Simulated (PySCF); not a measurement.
Löwdin shares of the frontier orbitals

Ga(THF)2H3, C8H19GaO2.
Structure used (PBE0-D3(BJ)/def2-SVP), in Å, numbered top down from 1:
```
atom  x, y, z in Å
Ga1   -0.198    0.347   -0.003
O2     0.127    0.533    2.263
C3     0.753   -0.583    2.882
C4    -0.357   -1.354    3.617
C5    -1.603   -0.472    3.440
C6    -1.010    0.871    3.041
H7     1.526   -0.220    3.581
H8     1.250   -1.161    2.090
H9    -0.510   -2.355    3.191
H10   -0.102   -1.484    4.679
H11   -2.230   -0.852    2.621
H12   -2.221   -0.410    4.347
H13   -1.664    1.497    2.419
H14   -0.690    1.456    3.924
O15   -0.531    0.191   -2.269
C16    0.055   -0.944   -2.892
C17    1.314   -0.441   -3.622
C18    1.270    1.082   -3.429
C19   -0.177    1.331   -3.036
H20   -0.673   -1.384   -3.596
H21    0.261   -1.682   -2.104
H22    2.231   -0.874   -3.200
H23    1.279   -0.715   -4.687
H24    1.930    1.384   -2.603
H25    1.568    1.642   -4.328
H26   -0.338    2.217   -2.408
H27   -0.837    1.397   -3.922
H28    1.373    0.260   -0.219
H29   -0.951    1.738    0.004
H30   -0.988   -1.015    0.207
```

Theory: TDDFT B3LYP/def2-SVPD, vertical, gas phase, core orbitals frozen in the response (PySCF). The B3LYP/def2-SVPD calculation is non-relativistic and has no spin–orbit coupling, an omission that weighs most on gallium.

Kohn–Sham orbitals with the atoms that hold most of them (Löwdin shares over 4%, at most four atoms; ? is withheld):

```tsv
orbital	ε (eV)	atoms
HOMO-3	-7.95	O2 23%, O15 23%, Ga1 6%, C16 5%
HOMO-2	-7.56	O2 26%, O15 26%, Ga1 6%, H29 4%
HOMO-1	-6.99	?
HOMO	-6.80	?
LUMO	?	Ga1 30%
LUMO+1	0.45	C17 6%, C4 6%, H23 5%, H10 5%
LUMO+2	0.94	Ga1 18%, H10 8%, H23 8%, H12 6%
```

(1) Give the leading atoms of the HOMO-1.

(2) Which atoms hold the HOMO, and with what shares?

(3) What is the LUMO energy, and the HOMO–LUMO gap?

## Answers

(1) Ga1 (bonded to 2 O and 3 H) 34%; H29 (bonded to Ga) 31%; H28 (bonded to Ga) 10%; H30 (bonded to Ga) 10%. By element: hydrogen 52% or more, gallium 34%.

(2) Ga1 (bonded to 2 O and 3 H) 32%; H30 (bonded to Ga) 23%; H28 (bonded to Ga) 23%; O15 (bonded to 2 C and Ga) 6%. By element: hydrogen 47% or more, gallium 32%, oxygen 6% or more.

(3) ε(LUMO) = 0.18 eV; the gap is 6.99 eV (0.2568 hartree).

Task: How does S1 compare with the orbital gap of 6.99 eV?

Result: S1 is at 6.27 eV (f = 0.048), 0.72 eV below the gap, made of HOMO→LUMO (98%). 

Task: One configuration dominates each of S1, S2, S3, S4 and S5. Which, and how do the shares of the two leading atoms of either orbital change from the occupied to the empty one?

Result: 
- S1 (6.27 eV, f 0.048), HOMO→LUMO (98%): Ga1 32% → 30%, H30 23% → at most 4%
- S2 (6.46 eV, f 0.058), HOMO-1→LUMO (92%): Ga1 34% → 30%, H29 31% → at most 4%
- S3 (6.56 eV, f 0.0046), HOMO→LUMO+1 (88%): Ga1 32% → at most 5%, H30 23% → at most 5%, C17 at most 7% → 6%, C4 at most 7% → 6%
- S4 (6.76 eV, f 0.0002), HOMO-1→LUMO+1 (94%): Ga1 34% → at most 5%, H29 31% → at most 5%, C17 at most 11% → 6%, C4 at most 11% → 6%
- S5 (7.03 eV, f 0.0017), HOMO-2→LUMO (91%): O2 26% → at most 4%, O15 26% → at most 4%, Ga1 6% → 30%

Löwdin shares depend on the basis, the more so with diffuse functions.

Hardware: 2 threads of an AMD EPYC 9R45 (shared host). Cost: 95 s wall, 3.6 min CPU (grids of density and orbitals included), 3.2 GiB resident at most.

One conformer stands for the species.


